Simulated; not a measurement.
`C[O][Zr]([OH])([OH])[OH]`, relaxed with RKS PBE0-D4/def2-TZVP from a GFN2-xTB geometry. The force threshold is 0.005 eV/Å; the program also tests the step.

Total charge 0; spin multiplicity 1. Zr: def2 effective core potential.

Start:

```xyz
12

C     1.097    0.094    1.648
O     1.363   -0.342    0.335
Zr   -0.132   -0.113   -0.798
O     0.105   -0.731   -2.569
O    -1.565   -1.089   -0.027
O    -0.668    1.699   -0.721
H     1.906   -0.249    2.308
H     0.138   -0.329    2.016
H     1.060    1.200    1.688
H    -0.134   -0.224   -3.356
H    -1.877   -1.877   -0.495
H    -1.293    1.961   -0.031
```

(1) How much energy does the relaxation release, and in how many steps? (Best estimate.)

(2) Which bonds change most? (Estimate.)

(3) Give the relaxed structure. (An estimate is asked.)

## Answers

(1) The program gave: 74.38 kJ/mol, in 26 steps, 1 of them rejected.

(2) Computed: Zr3–O4 from 1.890 to 1.932 Å; Zr3–O6 from 1.891 to 1.932 Å; Zr3–O5 from 1.898 to 1.932 Å; O2–Zr3 from 1.890 to 1.919 Å.

(3) Computed: 
```xyz
12

C     1.470    0.010    1.813
O     0.597    0.004    0.737
Zr   -0.611   -0.004   -0.754
O     0.361   -0.500   -2.349
O    -2.019   -1.284   -0.416
O    -1.364    1.763   -0.963
H     2.465   -0.332    1.508
H     1.110   -0.652    2.608
H     1.567    1.020    2.227
H     0.880   -0.488   -3.146
H    -2.544   -2.076   -0.361
H    -1.912    2.538   -0.902
```

Wall-clock times of runs on this molecule (12 atoms): PBE0-D4/def2-TZVP relaxation, 1.8 min; PBE0-D4/def2-TZVP vibrational analysis, 3.7 min. They ran on 4 threads of Arm Neoverse V2. The hosts were shared with other jobs. The program was a development build.
